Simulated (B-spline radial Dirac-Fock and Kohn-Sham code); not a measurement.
Lr⁴⁴⁺: eigenvalues, ΔSCF and the reference

System: lawrencium as Lr⁴⁴⁺ in the configuration [Kr] 4d10 4f13.

The density-functional columns are spherical, spin-unpolarised Dirac-Kohn-Sham results without Breit or QED terms: −ε is minus the orbital energy of the initial state and ΔSCF the difference of two total energies. The reference in the last column comes from relaxed Dirac-Fock hole states (ΔSCF) with Breit and QED corrections and a finite nucleus. All numbers are from an atomic code on a B-spline grid, in eV; a selection of levels is shown. For the 1s level of heavy atoms much of the gap between ΔSCF and the reference is the Breit and QED part, -1103.3 eV here; for other levels the error of the functional can be larger.

```csv
level,LDA −ε,LDA ΔSCF,Dirac-Fock
1s,154874.2,155839.0,154720.6
2s,31622.3,31830.2,31823.7
2p1/2,30740.3,31011.5,30840.9
2p3/2,23909.1,24107.5,24088.0
3s,9471.5,9548.4,9618.2
3p1/2,9054.5,9137.3,9169.9
3p3/2,7425.4,7495.8,7546.9
3d3/2,6770.0,6852.1,6866.2
3d5/2,6463.2,6541.5,6564.3
4s,3694.5,3735.8,3780.3
4p1/2,3497.3,3539.1,3570.4
4p3/2,3029.2,3066.8,3101.9
4d3/2,2719.1,2757.6,2775.9
4d5/2,2635.0,2672.5,2692.2
4f,2217.9,2257.9,2258.0
```

Values without a named source are computed, but for edge energies of neutral atoms, which are taken from tables.
